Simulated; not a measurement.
Coulomb parameter of the 6d shell of the dubnium ion Db+ in the model configuration [Rn] 5f14 6d1 7s2 7p1, as a second difference U = [E(n + 1) + E(n - 1) - 2 E(n)] / (1)^2 with all orbitals relaxed. "Bare": the charge of the atom changes with n. "Screened": the 7p shell takes up the change at fixed total charge, which measures U(6d,6d) + U(7p,7p) - 2 U(6d,7p). Method: scalar-relativistic Kohn-Sham, SCAN, spin-unpolarised, spherical densities, finite nucleus; meta-GGA in the generalised Kohn-Sham scheme; Fermi nuclear charge, rms radius 5.96 fm (estimated from 0.836 A^(1/3) + 0.57 fm); computed with a radial shooting solver on a logarithmic mesh with Libxc functionals.

case                 configuration  E - E(n) (eV)
start        [Rn] 5f14 6d1 7s2 7p1          0.000
bare +1      [Rn] 5f14 6d2 7s2 7p1         -9.341
bare -1          [Rn] 5f14 7s2 7p1         18.191
screened +1      [Rn] 5f14 6d2 7s2         -5.281
screened -1      [Rn] 5f14 7s2 7p2          6.537

U(bare) = 8.850 eV, U(screened by 7p) = 1.256 eV, against the Slater integral F0(6d,6d) = 11.437 eV with frozen orbitals.

Timing: 5 timed runs behind this took 0.22 to 0.33 s of wall time each (median 0.24 s), on one thread (processor not recorded).
